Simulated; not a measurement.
Results of a calculation; reference values are marked as such.
Task: These are the eigenvalues of the occupied orbitals of an atom or ion with whole-number occupations (hartree). Level of theory: scalar-relativistic Kohn-Sham, PBE, spin-unpolarised, spherical densities, point nucleus (a radial shooting solver on a logarithmic mesh with Libxc functionals).

| orbital | eigenvalue |
|---|---|
| 1s | -3937.023 |
| 2s | -727.0113 |
| 2p | -610.2275 |
| 3s | -181.4912 |
| 3p | -148.8026 |
| 3d | -119.0753 |
| 4s | -45.29506 |
| 4p | -34.60892 |
| 4d | -23.38810 |
| 4f | -11.31647 |
| 5s | -9.92020 |
| 5p | -6.69887 |
| 5d | -3.20745 |
| 6s | -1.75173 |
| 6p | -0.99308 |
| 7s | -0.34067 |

Which element is it, and in what charge state? The configuration may be excited.

Result: Z = 89, actinium, charge +1: Ac+ in [Rn] 7s2. The list shows which subshells hold electrons but not how many an open one holds; the 1s level, -3937 hartree, gives Z - s = 88.7 by -(Z - s)^2/2, which with screening and relativity narrows Z to a few neighbours, and the depths of the outer levels then fix element, charge and occupations together.

Run time: the run behind this took 0.15 s on one thread (processor not recorded).
